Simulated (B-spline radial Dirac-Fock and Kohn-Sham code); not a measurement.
**Binding energies of At⁴⁸⁺ at several levels of theory**

System: astatine as At⁴⁸⁺, [Kr] 4d1.

The density-functional columns are spherical, spin-unpolarised Dirac-Kohn-Sham results without Breit or QED terms: −ε is minus the orbital energy of the initial state and ΔSCF the difference of two total energies. The reference in the last column comes from relaxed Dirac-Fock hole states (ΔSCF) with Breit and QED corrections and a finite nucleus. All numbers are from a radial atomic solver, in eV; a selection of levels is shown. The Kohn-Sham columns are given as differences from the reference. For the 1s level of heavy atoms much of the gap between ΔSCF and the reference is the Breit and QED part, -561.6 eV here; for other levels the error of the functional can be larger.

| level | LDA −ε − DF | LDA ΔSCF − DF | Dirac-Fock |
| --- | --- | --- | --- |
| 1s | -162.6 | +551.6 | 98214.0 |
| 2s | -207.9 | -45.6 | 19976.2 |
| 2p1/2 | -146.9 | +54.5 | 19269.4 |
| 2p3/2 | -173.3 | -3.7 | 16696.0 |
| 3s | -125.7 | -58.5 | 6710.5 |
| 3p1/2 | -103.1 | -32.0 | 6400.5 |
| 3p3/2 | -101.3 | -36.4 | 5794.3 |
| 3d3/2 | -72.3 | +2.3 | 5304.1 |
| 3d5/2 | -74.6 | -2.1 | 5177.9 |
| 4s | -48.2 | -13.3 | 3117.5 |
| 4p1/2 | -28.2 | +7.3 | 2971.0 |
| 4p3/2 | -30.6 | +2.6 | 2775.6 |
| 4d | -29.8 | +4.4 | 2551.7 |

Values without a named source are computed, but for edge energies of neutral atoms, which are taken from tables.
